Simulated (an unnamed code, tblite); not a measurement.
Cost and result up the ladder for Nb(NEt)Cl3 (C₂H₅Cl₃NNb) (12 atoms). Charge 0, multiplicity 1. Geometry: B3LYP-D4/def2-SVP.

Cartesian coordinates in Å:
```
Nb -0.1168 -1.6687 -1.3614
N -0.1360 -0.1095 -0.6049
C -0.1358 1.1523 0.0710
C 0.2495 1.0163 1.5454
H 0.5652 1.8291 -0.4512
H -1.1412 1.6017 -0.0262
H 0.2395 2.0035 2.0334
H -0.4582 0.3595 2.0737
H 1.2585 0.5882 1.6462
Cl -0.6812 -1.3330 -3.5802
Cl -1.6774 -2.9548 -0.2365
Cl 2.0339 -2.4846 -1.1094
```

The unnamed code on 4 threads of Arm Neoverse V2 on a shared host; xTB runs through tblite on one thread. Times are rough, summed over both states, and most runs start from the orbitals of an earlier one. ωB97M-V/def2-TZVP serves as the yardstick here, not as an exact answer. The other state is a triplet at its own geometry.

In the def2 sets Nb takes a core potential; there is no spin–orbit coupling. The xTB rows come from tblite. At PBE0-D4/def2-TZVP a singlet of charge 0 lies 2.77 eV below the triplet, each at its own geometry.

Run but left out: HF/STO-3G (singlet: restricted singlet, unstable in another Hartree–Fock run and untested here); HF/def2-TZVP, MP2/def2-TZVP (singlet: restricted singlet, unstable towards broken spin symmetry).

xTB has no spin-polarisation term.

```json
{"level": "GFN2-xTB", "functions": "53", "triplet − singlet (eV)": "2.46", "difference from ωB97M-V/def2-TZVP (eV)": "-0.32"}
{"level": "ωB97M-V/def2-TZVP", "functions": "274", "triplet − singlet (eV)": "2.78", "difference from ωB97M-V/def2-TZVP (eV)": "0.00"}
{"level": "GFN1-xTB", "functions": "58", "triplet − singlet (eV)": "2.08", "difference from ωB97M-V/def2-TZVP (eV)": "-0.70"}
{"level": "revPBE-D4/def2-TZVP", "functions": "274", "triplet − singlet (eV)": "2.93", "difference from ωB97M-V/def2-TZVP (eV)": "0.15"}
{"level": "PBE-D4/def2-TZVP", "functions": "274", "triplet − singlet (eV)": "2.96", "difference from ωB97M-V/def2-TZVP (eV)": "0.19"}
{"level": "r2SCAN-D4/def2-TZVP", "functions": "274", "triplet − singlet (eV)": "2.81", "difference from ωB97M-V/def2-TZVP (eV)": "0.04"}
{"level": "PBE0-D4/def2-TZVP (with forces)", "functions": "274", "triplet − singlet (eV)": "2.77", "difference from ωB97M-V/def2-TZVP (eV)": "-0.01"}
```

Q: Estimate how long each takes.

A: revPBE-D4/def2-TZVP 19 s; PBE-D4/def2-TZVP 21 s; PBE0-D4/def2-TZVP (with forces) 38 s; r2SCAN-D4/def2-TZVP 43 s; ωB97M-V/def2-TZVP 1.8 min. On shared hardware such times vary by a factor of up to 3.

Wall time of the runs with 12 atoms in the input: revPBE-D4/def2-TZVP single point in the unnamed code (2 runs), 3.1 to 16 s each on 4 threads; PBE-D4/def2-TZVP single point in the unnamed code (2 runs), 3.6 to 17 s each on 4 threads; PBE0-D4/def2-TZVP single point in the unnamed code (2 runs), 8 to 30 s each on 4 threads; r2SCAN-D4/def2-TZVP single point in the unnamed code (2 runs), 7 to 36 s each on 4 threads; wB97M-V/def2-TZVP single point in the unnamed code (2 runs), 16 to 93 s each on 4 threads. They ran on Arm Neoverse V2. The machines were shared with other jobs. The unnamed code was a development build.
